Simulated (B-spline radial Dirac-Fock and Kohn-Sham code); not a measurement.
**How the binding energies of Am add up**

System: the Am atom, [Rn] 5f6 6d1 7s2 (not the ground configuration); nuclear rms radius 5.9048 fm (A = 243).

Input file task.json (cfg lists n, l and occupation; rrms is the nuclear radius in fm):

```json
{"items": [{
  "Z": 95,
  "q": 0,
  "cfg": [[1, 0, 2], [2, 0, 2], [2, 1, 6], [3, 0, 2], [3, 1, 6], [3, 2, 10], [4, 0, 2], [4, 1, 6], [4, 2, 10], [4, 3, 14], [5, 0, 2], [5, 1, 6], [5, 2, 10], [5, 3, 6], [6, 0, 2], [6, 1, 6], [6, 2, 1], [7, 0, 2]],
  "A": 243,
  "rrms": 5.9048,
  "do": ["binding"]
}]}
```

Run with: `python xray_run.py task.json out`

These are calculated numbers from an atomic code on a B-spline grid; the model is Dirac-Fock ΔSCF + Breit + QED. Correlation and solid-state effects are left out. Energies are counted from the vacuum level.

All terms are in eV, carry their sign (relaxation lowers the binding energy) and add up to the binding energy; ⟨r⟩ is the mean radius of the orbital in the initial state.

| subshell | −ε (Koopmans) | relaxation | Gaunt | retardation | self-energy | vacuum polarisation | binding energy | ⟨r⟩ (bohr) |
| --- | --- | --- | --- | --- | --- | --- | --- | --- |
| K (1s) | 125912.5 | -109.98 | -594.81 | 57.75 | -389.35 | 101.89 | 124978.0 | 0.013 |
| L1 (2s) | 24004.8 | -66.85 | -73.51 | 5.78 | -65.06 | 16.50 | 23821.7 | 0.054 |
| L2 (2p1/2) | 23148.6 | -72.92 | -123.68 | 11.50 | -6.72 | 2.17 | 22958.9 | 0.043 |
| L3 (2p3/2) | 18649.4 | -66.19 | -77.02 | 18.68 | -6.02 | -0.48 | 18518.3 | 0.054 |
| M1 (3s) | 6213.1 | -39.14 | -14.72 | 1.17 | -15.28 | 3.88 | 6149.0 | 0.140 |
| M2 (3p1/2) | 5823.3 | -40.83 | -24.71 | 1.86 | -1.97 | 0.56 | 5758.2 | 0.131 |
| M3 (3p3/2) | 4767.7 | -37.11 | -14.88 | 3.81 | -1.61 | -0.15 | 4717.8 | 0.150 |
| M4 (3d3/2) | 4158.1 | -40.96 | -11.01 | 1.09 | 0.96 | -0.17 | 4108.0 | 0.130 |
| M5 (3d5/2) | 3949.4 | -39.76 | -7.73 | 1.19 | 0.43 | -0.16 | 3903.3 | 0.135 |
| N1 (4s) | 1662.7 | -19.70 | -3.42 | 0.27 | -4.10 | 1.05 | 1636.8 | 0.304 |
| N2 (4p1/2) | 1483.9 | -19.91 | -5.85 | 0.42 | -0.44 | 0.14 | 1458.3 | 0.302 |
| N3 (4p3/2) | 1200.8 | -17.95 | -3.15 | 0.92 | -0.35 | -0.06 | 1180.2 | 0.337 |
| N4 (4d3/2) | 916.7 | -18.30 | -1.82 | 0.15 | 0.30 | -0.06 | 896.9 | 0.333 |
| N5 (4d5/2) | 864.8 | -17.73 | -1.03 | 0.18 | 0.17 | -0.05 | 846.3 | 0.344 |
| N6 (4f5/2) | 490.1 | -18.70 | 0.06 | -0.10 | 0.27 | -0.04 | 471.5 | 0.331 |
| N7 (4f7/2) | 476.4 | -18.39 | 0.42 | -0.10 | 0.22 | -0.04 | 458.5 | 0.336 |
| O1 (5s) | 392.4 | -9.28 | -0.75 | 0.05 | -1.02 | 0.26 | 381.6 | 0.631 |
| O2 (5p1/2) | 318.9 | -8.97 | -1.26 | 0.08 | -0.07 | 0.03 | 308.7 | 0.654 |
| O3 (5p3/2) | 249.6 | -7.90 | -0.59 | 0.20 | -0.05 | -0.02 | 241.3 | 0.730 |
| O4 (5d3/2) | 138.7 | -7.04 | -0.20 | 0.01 | 0.09 | -0.02 | 131.6 | 0.810 |
| O5 (5d5/2) | 128.1 | -6.72 | -0.04 | 0.02 | 0.07 | -0.02 | 121.4 | 0.838 |
| O6,7 (5f) | 12.70 | -4.05 | 0.14 | -0.02 | 0.05 | -0.01 | 8.81 | 1.268 |
| P1 (6s) | 64.98 | -2.98 | -0.13 | 0.01 | -0.20 | 0.05 | 61.74 | 1.397 |
| P2 (6p1/2) | 41.00 | -2.67 | -0.19 | 0.01 | 0.00 | 0.00 | 38.15 | 1.547 |
| P3 (6p3/2) | 28.80 | -2.05 | -0.07 | 0.03 | 0.01 | -0.01 | 26.71 | 1.792 |
| P4,5 (6d) | 5.00 | -0.61 | 0.01 | 0.00 | 0.02 | 0.00 | 4.41 | 3.198 |
| Q1 (7s) | 5.80 | -0.27 | -0.01 | 0.00 | -0.02 | 0.00 | 5.50 | 4.143 |

For the deepest level, K (1s), the Breit terms make up -0.430 % of the binding energy, QED -0.230 % and orbital relaxation -0.088 %.

Spin-orbit splittings: 2p 4440.6 eV, 3p 1040.5 eV, 3d 204.6 eV, 4p 278.1 eV, 4d 50.59 eV, 4f 13.08 eV, 5p 67.37 eV, 5d 10.17 eV.
